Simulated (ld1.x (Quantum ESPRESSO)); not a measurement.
**Plane-wave convergence, TM potential for cerium (Ce)**

Ce, norm-conserving Troullier–Martins (Kleinman–Bylander form), made with ld1.x (Quantum ESPRESSO) 7.5 (LDA (PZ), scalar-relativistic). Core [Kr] 4d10, reference 4f1 5s2 5p6 5d1 6s2 6p0. Waves: 5s (bound): rc 2.65 bohr; 5p (bound): rc 1.65 bohr; 5d (bound): rc 4.00 bohr; 4f (bound): rc 1.35 bohr. Local part: all-electron potential smoothed inside 3.45 bohr (lloc = -1). Core correction: none.

Occupied shells without a wave of their own: 6s. They enter only through the test configuration that unscreens the potential.

The pseudo-atom Hamiltonian at the reference potential is diagonalised in spherical Bessel functions j_l(qr) that vanish at 20 bohr, with q² up to the cutoff. All-electron valence levels (Ry): 5s -2.9931, 6s -0.2856, 5p -1.7124, 6p -0.1037, 5d -0.2340, 4f -0.4123.

Question: How do the lowest levels (Ry) of each channel move with the cutoff, and are there ghosts?

Answer:

```json
{"cutoff (Ry)": "8", "s #1": "-2.9729", "s #2": "-0.3003", "p #1": "-1.6394", "p #2": "-0.0956", "d #1": "-0.2247", "d #2": "0.0434", "f #1": "0.0930", "Σ f·Δε (mRy)": "993.8"}
{"cutoff (Ry)": "15", "s #1": "-2.9917", "s #2": "-0.3004", "p #1": "-1.6626", "p #2": "-0.0968", "d #1": "-0.2339", "d #2": "0.0428", "f #1": "0.0929", "Σ f·Δε (mRy)": "807.0"}
{"cutoff (Ry)": "21", "s #1": "-2.9923", "s #2": "-0.3004", "p #1": "-1.6937", "p #2": "-0.0980", "d #1": "-0.2340", "d #2": "0.0428", "f #1": "0.0929", "Σ f·Δε (mRy)": "619.5"}
{"cutoff (Ry)": "30", "s #1": "-2.9930", "s #2": "-0.3004", "p #1": "-1.7099", "p #2": "-0.0985", "d #1": "-0.2340", "d #2": "0.0428", "f #1": "0.0929", "Σ f·Δε (mRy)": "520.7"}
{"cutoff (Ry)": "45", "s #1": "-2.9931", "s #2": "-0.3004", "p #1": "-1.7110", "p #2": "-0.0986", "d #1": "-0.2340", "d #2": "0.0428", "f #1": "0.0929", "Σ f·Δε (mRy)": "514.0"}
{"cutoff (Ry)": "60", "s #1": "-2.9931", "s #2": "-0.3004", "p #1": "-1.7123", "p #2": "-0.0986", "d #1": "-0.2340", "d #2": "0.0428", "f #1": "0.0929", "Σ f·Δε (mRy)": "506.4"}
{"cutoff (Ry)": "80", "s #1": "-2.9931", "s #2": "-0.3004", "p #1": "-1.7124", "p #2": "-0.0986", "d #1": "-0.2340", "d #2": "0.0428", "f #1": "0.0928", "Σ f·Δε (mRy)": "505.5"}
{"cutoff (Ry)": "100", "s #1": "-2.9931", "s #2": "-0.3004", "p #1": "-1.7124", "p #2": "-0.0986", "d #1": "-0.2340", "d #2": "0.0428", "f #1": "0.0117", "Σ f·Δε (mRy)": "424.1"}
{"cutoff (Ry)": "140", "s #1": "-2.9931", "s #2": "-0.3004", "p #1": "-1.7125", "p #2": "-0.0986", "d #1": "-0.2340", "d #2": "0.0428", "f #1": "-0.3701", "Σ f·Δε (mRy)": "42.3"}
{"cutoff (Ry)": "200", "s #1": "-2.9931", "s #2": "-0.3004", "p #1": "-1.7125", "p #2": "-0.0986", "d #1": "-0.2340", "d #2": "0.0428", "f #1": "-0.4119", "Σ f·Δε (mRy)": "0.4"}
{"cutoff (Ry)": "260", "s #1": "-2.9931", "s #2": "-0.3004", "p #1": "-1.7125", "p #2": "-0.0986", "d #1": "-0.2340", "d #2": "0.0428", "f #1": "-0.4121", "Σ f·Δε (mRy)": "0.2"}
{"cutoff (Ry)": "400", "s #1": "-2.9931", "s #2": "-0.3004", "p #1": "-1.7125", "p #2": "-0.0986", "d #1": "-0.2340", "d #2": "0.0428", "f #1": "-0.4123", "Σ f·Δε (mRy)": "0.0"}
```

Result: no extra level below or beside the all-electron valence levels (s, p, d, f tested); 10 mRy is reached at 160 Ry and 1 mRy at 200 Ry.

3 of 9 tests not solved or not reliable.

Run time: the calculation behind this took 4.4 s (wall time) on one thread (processor not recorded).
